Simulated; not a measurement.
Input (RI-MP2/aug-cc-pVTZ):
A basis named .json is the Basis Set Exchange file of that set.

Input:
```yaml
crystal:
  periodic: [false, false, false]
  atoms:
    - {symbol: F, position_ang: [-0.00000000, -0.00000000, -1.72816969]}
    - {symbol: F, position_ang: [0.00000000, 0.00000000, 0.00000000]}
    - {symbol: F, position_ang: [0.00000000, 0.00000000, 1.72816969]}
basis:
  gaussian:
    orbitals: aug-cc-pVTZ
    fitting: {mean_field: def2-universal-jkfit, correlation: aug-cc-pVTZ-RIFIT.json}
total_charge: -1
magnetization: {spin_polarized: true, initial_magnetization: 2}
correlation: {method: mp2, electrons: outside_noble_gas}
```

End of the output:

```
integrals: 0.05 GiB planned
231 factors; integrals over basis functions are off by at most 9.0e-1 eV
318 factors; integrals over basis functions are off by at most 5.2e-1 eV
mean field: 0.23 GiB planned
mean field evaluation 1: about -8110.3340 eV, gradient 2.6e1 eV
mean field evaluation 2: about -8111.5149 eV, gradient 1.9e1 eV
mean field evaluation 4: about -8112.7692 eV, gradient 3.0e0 eV
mean field evaluation 8: about -8113.0778 eV, gradient 9.6e-1 eV
mean field evaluation 16: about -8113.1135 eV, gradient 2.6e-3 eV
mean field evaluation 32: about -8114.9565 eV, gradient 5.7e0 eV
mean field evaluation 64: about -8113.1135 eV, gradient 1.4e-2 eV
mean field -8115.38611382 eV, -298.2349388767 hartree, gradient 2.5e-6 eV, S^2 2.031030; 8 other end points of the search recorded, 0 dependent functions left out
3 core orbitals not correlated
reference -8115.38611382 eV, -298.2349388767 hartree; 12, 10 occupied and 123, 125 virtual orbitals, 318 factors
second order -20.46318614 eV of doubles, -0.00000000 eV of singles
Total energy: -8135.84929996 eV, -298.9869470969 hartree
```

This state (charge -1, triplet) is run at the relaxed geometry of the species with charge -1 and multiplicity 1, and is a spin state other than that species' own.
